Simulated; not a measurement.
Someone proposes this structure and relaxes it. SiCl(OH)3, start shape: square pyramidal with the centre at the apex.

```xyz
8

Si     0.1619     0.0929     0.8474
Cl     2.1191     0.0929    -0.0652
O      0.1619     1.7192     0.0890
H      0.1619     1.7192    -0.8810
O     -1.4644     0.0929     0.0890
H     -1.4644     0.0929    -0.8810
O      0.1619    -1.5335     0.0890
H      0.1619    -2.2765     0.7125
```
Charge 0, spin multiplicity 1.

Method: PBE0-D3(BJ)/def2-TZVP, restricted.

After 24 energy evaluations the energy has fallen by 187.3 kcal/mol and the intended bonds are there, in a shape that is tetrahedral. The end point (C1): minimum.

Final geometry:
Distances (Å): Si1–Cl2 2.042, Si1–O3 1.623, Si1–O5 1.629, Si1–O7 1.621, O3–H4 0.959, O5–H6 0.958, O7–H8 0.959; angles (°): Cl2–Si1–O3 113.0, Cl2–Si1–O5 108.5, Cl2–Si1–O7 105.1, O3–Si1–O5 106.9, O3–Si1–O7 108.4, O5–Si1–O7 115.1, Si1–O3–H4 117.2, Si1–O5–H6 117.7, Si1–O7–H8 116.8.

Another start of this set ends 0.47 kcal/mol lower at this level (tetrahedral; that end against this one: another conformation, Cl–Si–O–H torsions 54° against 42/80/162°; C3). Bonds are judged by distance (1.2 times the sum of covalent radii, 1.32 for bridging hydrogen, 1.5 where pieces are held stiffly; atoms across a flat four-ring of two O, N, S or halogen bridges, and doubly bridged s-block atoms, are not joined).
